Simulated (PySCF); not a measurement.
Species: CzBN `N#Cc1ccc(-n2c3ccccc3c3ccccc32)cc1`, charge 0, multiplicity 1, gas phase. Level: ωB97X-D3(BJ)/def2-SVP // GFN2-xTB (PySCF).  1 Ha = 27.2114 eV.

```tsv
state (all at the geometry of the parent)	total energy (Ha)
parent, N electrons	-840.54661
N − 1 electrons	-840.26167
N + 1 electrons	-840.55013
```

The lowest singlet excitation (Tamm–Dancoff, same level and geometry) is 4.69 eV; the HOMO lies at -8.16 eV against the vacuum level. Excitations are Tamm–Dancoff values on a coarser integration grid. The basis has no diffuse functions, so Rydberg states are missing or too high.

Task: Work out the vertical ionisation energy, the vertical electron affinity and the fundamental gap. How much is the lowest singlet exciton bound, and how far is −ε(HOMO) from the ionisation energy?

Result: IE = E(N − 1) − E(N) = 0.28494 Ha = 7.75 eV. EA = E(N) − E(N + 1) = 0.00352 Ha = 0.10 eV. Both are measured against an electron at rest far away. Fundamental gap IE − EA = 7.65 eV. The basis has no diffuse functions, which puts the anion too high, so the affinity is too small and the gap too large. Exciton binding = fundamental gap − S1 = 7.65 − 4.69 = 2.96 eV for the lone molecule; screening in a film lowers it. IE − (−ε(HOMO)) = 7.75 − 8.16 = -0.41 eV, which is zero for the exact functional.
